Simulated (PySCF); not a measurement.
Compound: C₄H₃O₄S (charge -1).
SMILES with atom numbers: `[O:1]=[S:2](=[O:3])([O-:4])[c:5]1[cH:6][cH:7][cH:8][o:9]1` (hydrogens: H10 on C6; H11 on C7; H12 on C8)

Level: PBE0/pcSseg-1 in PySCF, non-relativistic, on one gas-phase PBE0-D3(BJ)/def2-SVP geometry that isn't relaxed in the solvent. The solvent is an IEF-PCM continuum (Bondi radii, 1.10 Å for H, scaled by 1.2). Only the electrostatic response of the medium enters.

Gas phase at PBE0/pcSseg-1: HOMO -2.34 eV, LUMO 3.67 eV.

Question: What does the continuum do to the energy and the frontier levels at PBE0/pcSseg-1 in benzene and chloroform?

Answer: 
```csv
solvent,ε,E(solvent) − E(gas) (kJ/mol),polarisation term (kJ/mol),distortion of the solute (kJ/mol),HOMO (eV),LUMO (eV)
benzene,2.271,-141.07,-144.77,3.70,-4.99,1.60
chloroform,4.711,-203.91,-212.94,9.03,-5.88,0.76
```

The polarisation term is half the interaction of the solute with the surface charges that it induces; the rest is the cost of distorting the solute's density. The sum is the electrostatic part of solvation alone. From benzene to chloroform the lowering changes by a factor 1.45, Born's factor 1 − 1/ε by 1.41 and ε itself by 2.1.

Question: Which radius a makes Born's formula ΔE = −(q²/2a)(1 − 1/ε) give the value in chloroform?

Answer: a = q²(1 − 1/ε)/(2|ΔE|) = 2.68 Å, with q = -1 e and |ΔE| = 0.0777 Eh; the farthest nucleus lies 2.97 Å from the centroid of the nuclei. The formula assumes a point charge at the centre of a sphere.

Question: Which ESP-fitted charges (PBE0/pcSseg-1) respond most in benzene (means over atoms taken as equivalent)?

Answer: 
```tsv
atoms	environment	gas (e)	solvent (e)	change
H12	aromatic hydrogen	+0.137	+0.160	+0.023
H11	aromatic hydrogen	+0.170	+0.188	+0.018
C7	aromatic CH carbon	-0.334	-0.320	+0.014
O1/O3/O4	oxygen bonded to S	-0.631	-0.644	-0.013
H10	aromatic hydrogen	+0.148	+0.161	+0.013
O9	furan-type oxygen	-0.137	-0.147	-0.010
C5	substituted aromatic carbon	+0.015	+0.006	-0.009
C6	aromatic CH carbon	-0.151	-0.160	-0.009
S2	sulfonyl sulfur	+1.086	+1.081	-0.005
C8	aromatic CH next to a ring oxygen	-0.042	-0.037	+0.005
```

Conformer computed: `[O:1]=[S:2](=[O:3])([O-:4])[c:5]1[cH:6][cH:7][cH:8][o:9]1`: O1–S2–C5–C6 -1°.

Timing: 3 timed runs behind this (PBE0/pcSseg-1 NMR shielding; inputs of 12 atoms) needed 21 to 22 s of wall time each, on one thread of Arm Neoverse V2 (where recorded). Some hosts were shared with other jobs, which can slow a run.
